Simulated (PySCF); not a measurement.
# What settings do to a single point of Gd(P5)(CH3)2

The sound run of Gd(P5)(CH3)2 (singlet in the valence; each metal's 4f electrons, 7 of them, lie in its core potential, out of spins and levels) uses PySCF 2.14.0, RKS TPSS, Gd lcecp-1-SVP with ECP53, P def2-SVP, C def2-SVP, H def2-SVP; non-relativistic Hamiltonian with scalar-relativistic core potentials where named; density fitting; no spin-orbit coupling, grid (50, 194), threshold 1e-8 Eh and 55 cycles, at the relaxed geometry:

```xyz
14

Gd   -0.0143   -0.6877   -1.1368
P    -0.0205    1.7213    0.9257
P    -1.7637    0.5170    1.2001
P    -1.0932   -1.4716    1.6549
P     1.0477   -1.4740    1.6545
P     1.7216    0.5143    1.2031
C     1.9459   -0.0441   -2.3664
H     1.5800    0.2625   -3.3743
H     2.6259    0.7531   -2.0150
H     2.5729   -0.9556   -2.5070
C    -1.9186    0.1298   -2.3470
H    -1.7411   -0.2280   -3.3903
H    -2.9228   -0.2245   -2.0415
H    -1.9668    1.2368   -2.3987
```

There Gd1 has a Mulliken charge of 0.92 e and the dipole about the centre of mass is 3.24 D. Each run below changes one thing and starts from free metal ions and neutral atoms unless it says otherwise; with 55 cycles, smearing, a level shift and second-order steps follow where DIIS fails, and their cycles count. Energy shifts count from the sound run. On f atoms grids over 110 angular points are at least (60, 302).

| change | outcome | cycles | energy shift (eV) | largest force component (eV/Å) | charge on Gd1 (e) | dipole about the centre of mass (D) |
| --- | --- | --- | --- | --- | --- | --- |
| all coordinates × 0.94 | converged | 13 | 1.66 | 3.25 | 0.79 | 3.30 |
| start from a density of up to 30 smeared cycles (not counted) | converged | 11 | 0.0000 | 0.02 | 0.92 | 3.24 |
| cycle limit 5 | not converged | 5 | – | – | – | – |

**Question.** How does the run with this change end: grid (10, 14)?

**Answer.** outcome converged, cycles 15, energy shift (eV) -12.25, largest force component (eV/Å) 13.03, charge on Gd1 (e) 1.12, dipole about the centre of mass (D) 3.44.

Unsound on purpose, so not properties of the compound: grid (10, 14).

Forces carry noise of the integration grid, about 0.01 to 0.03 eV/Å.

No frequency check is given that shows the relaxed geometry to be a minimum. An lcecp potential fixes the number of 4f electrons, so in runs with it no electron can move into or out of that shell.

Timing: 6 timed runs behind this (inputs of 14 atoms; 1 unconverged or failed) lasted 5.7 s to 9.2 min of wall time each (median 17 s), on 4 threads of Arm Neoverse V1. The hosts were shared with other jobs.
